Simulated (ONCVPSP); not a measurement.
## Transferability test, ONCV potential for Po (Z = 84)

Po, optimised norm-conserving Vanderbilt (ONCV), made with ONCVPSP 4.0.1 (PBEsol, fully relativistic). Core [Kr] 4d10 4f14, reference 5s2 5p6 5d10 6s2 6p4. Waves: 5s+6s: rc 1.35 bohr, ncon 4, nbas 7, qcut 7.8 1/bohr, 2 projectors; 5p+6p: rc 1.70 bohr, ncon 4, nbas 7, qcut 8.2 1/bohr, 2 projectors; 5d: rc 1.55 bohr, ncon 4, nbas 9, qcut 9.8 1/bohr, 2 projectors, debl 0.7 Ha. Local part: polynomial inside 1.25 bohr (lpopt 3, dvloc0 1 Ha). Core correction: Teter function, fcfact 5.75, rcfact 1.45.

Open shells are filled in proportion to 2j + 1.

In the d channel the program set the typed energies aside and used -1.162, 0.250 Ha (j = l + 1/2; the other j can differ).

Energies are relative to the spin-unpolarised reference configuration 5s2 5p6 5d10 6s2 6p4; without spin polarisation the order of configurations can differ from experiment.

```
valence configuration  charge  ΔE all-electron (eV)  error AE − PS (meV)
 5s2 5p6 5d10 6s2 6p1      +3                52.486                 -2.0
 5s2 5p6 5d10 6s2 6p0      +4                87.393                 -6.9
```

(1) What are ΔE and the potential's error for 5s2 5p6 5d10 6s2 6p3?

(2) What are ΔE and the potential's error for 5s2 5p6 5d10 6s2 6p2?

Levels in the configuration 5s2 5p6 5d10 6s2 6p0:

```json
{"level": "5s j=1/2", "all-electron (eV)": "-212.161", "pseudo (eV)": "-212.273"}
{"level": "5p j=3/2", "all-electron (eV)": "-139.559", "pseudo (eV)": "-139.611"}
{"level": "5p j=1/2", "all-electron (eV)": "-166.855", "pseudo (eV)": "-166.927"}
{"level": "5d j=5/2", "all-electron (eV)": "-72.026", "pseudo (eV)": "-72.022"}
{"level": "5d j=3/2", "all-electron (eV)": "-75.560", "pseudo (eV)": "-75.558"}
{"level": "6s j=1/2", "all-electron (eV)": "-53.904", "pseudo (eV)": "-53.915"}
```

Answers

(1) ΔE = 9.426 eV all-electron; the error (AE − PS) is +0.2 meV.

(2) ΔE = 26.679 eV all-electron; the error (AE − PS) is -0.1 meV.

The ONCVPSP run behind this took 6.7 s (wall time) on one thread (processor not recorded).
